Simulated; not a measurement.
Reaction (formal exchange of groups at the Si–B bond): `B[SiH](Cl)Br` + `CC(C)(C)O` → `O[SiH](Cl)Br` + `BC(C)(C)C`

Isolated molecules relaxed with PBE0-D4/def2-TZVP; ΔE leaves out vibrations. CBS: MP2 limit from def2 TZ/QZ plus the TZ coupled-cluster correction, frozen cores. DFT in def2-TZVPP. For Br outer-core shells are correlated without core-valence functions, which leaves a few kJ/mol of doubt a bond. Scalar relativity is left out up to krypton. One conformer a species, not always the lowest. Close contacts that the SMILES don't draw, and that count in the energies: Br···B 2.50 Å in `B[SiH](Cl)Br`.

`B[SiH](Cl)Br`:

Z-matrix (Å, degrees):
```
B
Br 1 2.501
Si 1 1.948 2 60.5
H 1 1.192 2 102.9 3 -116.0
H 1 1.191 2 102.9 3 116.0
Cl 3 2.039 1 122.6 2 104.0
H 3 1.477 1 126.9 2 -98.1
```

`CC(C)(C)O`:

Cartesian coordinates in Å:
```
C 0.866 -0.179 -1.137
C -0.130 -0.204 0.014
C 0.585 -0.395 1.339
C -0.965 1.069 0.031
O -0.986 -1.338 -0.115
H 1.437 -1.110 -1.162
H 0.347 -0.070 -2.095
H 1.564 0.656 -1.040
H 1.154 -1.327 1.329
H -0.140 -0.446 2.154
H 1.271 0.432 1.532
H -0.339 1.953 0.173
H -1.698 1.028 0.839
H -1.503 1.191 -0.915
H -1.461 -1.260 -0.947
```

`O[SiH](Cl)Br`:

Cartesian coordinates in Å:
```
O 0.259 -0.010 -1.328
Si -0.165 0.260 0.214
Cl 1.475 0.483 1.408
Br -1.355 -1.420 1.016
H 0.750 -0.804 -1.547
H -0.963 1.491 0.237
```

`BC(C)(C)C`:

Z-matrix (Å, degrees):
```
C
C 1 1.551
C 1 1.525 2 109.0
B 1 1.555 2 97.5 3 -119.5
C 1 1.525 2 109.0 3 120.9
H 2 1.094 1 112.4 3 57.9
H 2 1.096 1 108.5 3 -60.7
H 2 1.094 1 112.4 3 -179.3
H 3 1.094 1 111.2 2 -178.9
H 3 1.093 1 111.5 2 -58.7
H 3 1.096 1 110.9 2 61.6
H 4 1.199 1 120.4 2 86.7
H 4 1.199 1 120.4 2 -86.9
H 5 1.093 1 111.2 2 178.8
H 5 1.096 1 110.9 2 -61.7
H 5 1.093 1 111.4 2 58.6
```

| level | ΔE (kcal/mol) |
| --- | --- |
| PBE-QIDH | -43.0 |
| LC-ωPBE | -42.2 |

(1) What does CCSD(T)/CBS give? (Best estimate.)

Largest T1 diagnostic among the species: 0.010.

Results:

(1) The program gave: -43.4 kcal/mol. The listed levels differ from it by 0.4, 1.2 kcal/mol.

In def2-TZVPP, CCSD(T) changes the Hartree–Fock value by +6.7 kcal/mol (the triples alone add +1.3 kcal/mol) and MP2 changes it by +3.6 kcal/mol. From BLYP to BHLYP (50 % exact exchange), in def2-TZVPP and without D4, ΔE moves by −5.6 kcal/mol. At CCSD(T), def2-SVP lies +5.5 kcal/mol from the extrapolated value and def2-TZVPP +0.7 kcal/mol.

CCSD(T)/CBS has its own doubt, a few kJ/mol and more with outer-core shells, so smaller differences from it don't rank the levels.

Wall-clock times of runs on species here (6 to 16 atoms): LC-wPBE/def2-TZVPP single point (3 runs), 3.3 to 4.4 s each; PBE0-D4/def2-TZVPP single point (4 runs), 3.7 to 6 s each; CCSD(T)/def2-SVP single point (4 runs), 4.3 to 12 s each; PBE0-D4/def2-TZVP relaxation (4 runs), 26 to 40 s each; PBE0-D4/def2-TZVP vibrational analysis (3 runs), 2.2 to 4.4 min each; CCSD(T)/def2-TZVPP single point (4 runs), 1.7 to 18 min each. They ran on 2 to 4 threads of Arm Neoverse V1 or Arm Neoverse V2 (where recorded). Some hosts were shared with other jobs. The program was a development build.
